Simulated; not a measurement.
Consider the ligand exchange at the Si–C bond: `CC[SiH2][AlH2]` + H–F → `F[SiH2][AlH2]` + `CC`.

Program: an electronic-structure code. Geometries: PBE0-D4/def2-TZVP. ΔE: electronic, gas phase. CBS: MP2 limit from def2 TZ/QZ plus the TZ coupled-cluster correction, frozen cores. This one scheme is used for every species. Functionals use def2-TZVPP. B3LYP here is the variant with VWN-RPA as its local correlation; programs differ in this. One conformer a species, not always the lowest.

| level | ΔE (eV) |
| --- | --- |
| ωB97M-V | -1.35 |
| B3LYP | -1.52 |
| HF/def2-TZVPP | -1.67 |
| HF/CBS(def2) | -1.70 |

Task: What does CCSD(T)/CBS give? (Estimate.)

Result: Computed: -1.31 eV. The listed levels differ from it by -0.04, -0.21, -0.36, -0.39 eV.

Largest T1 diagnostic among the species: 0.012.

The D4 term adds +0.12 eV with B3LYP and +0.07 eV with PBE0; it sums over pairs of atoms, weighted by their polarisabilities, and B3LYP, whose exchange is more repulsive, gets the larger term. In def2-TZVPP, CCSD(T) changes the Hartree–Fock value by +0.36 eV (the triples alone add +0.05 eV) and MP2 changes it by +0.38 eV.

CCSD(T)/CBS has its own doubt, a few kJ/mol and more with outer-core shells, so smaller differences from it don't rank the levels.

Wall times of runs on species here (2 to 13 atoms): PBE0-D4/def2-TZVPP single point (4 runs), 0.15 to 3.4 s each on 2 to 4 threads; PBE0-D4/def2-TZVP vibrational analysis (3 runs), 1.2 to 54 s each on 2 threads. The processor was Arm Neoverse V1 (where recorded). Some hosts were shared, and the program was a development build.
